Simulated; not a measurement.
All-electron atom: the curium ion Cm+ in [Rn] 5f7 7s2. Method: Dirac Kohn-Sham, PBE, spin-unpolarised, spherical densities, finite nucleus; open shells are shared between the two j in proportion to 2j + 1; Fermi nuclear charge, rms radius 5.8153 fm; computed with a radial shooting solver on a logarithmic mesh with Libxc functionals.

Normalised radial functions P(r) = r R(r) (large component), r in bohr:

r	6p1/2
0.00218	0.0287
0.002979	0.0388
0.004102	0.0532
0.005604	0.0724
0.007717	0.0984
0.01054	0.1293
0.01452	0.1624
0.01999	0.1851
0.02732	0.1763
0.03762	0.1078
0.05139	-0.0285
0.07077	-0.1936
0.09669	-0.2537
0.1332	-0.0794
0.1819	0.2406
0.2505	0.3381
0.3422	-0.0406
0.4713	-0.4959
0.6439	-0.3234
0.8867	0.4256
1.211	0.9423
1.668	0.8447
2.279	0.4413
3.138	0.1335
4.288	0.0228
5.905	0.0016
8.067	0.0000
11.11	0.0000

6p1/2: eigenvalue -42.787 eV, 4 radial nodes at r = 0.0486, 0.144, 0.334, 0.748 bohr, <r> = 1.50 bohr, 90 % of the charge inside 2.15 bohr.

Time and hardware: the calculation behind this took 0.31 s (wall time) on one thread (processor not recorded).
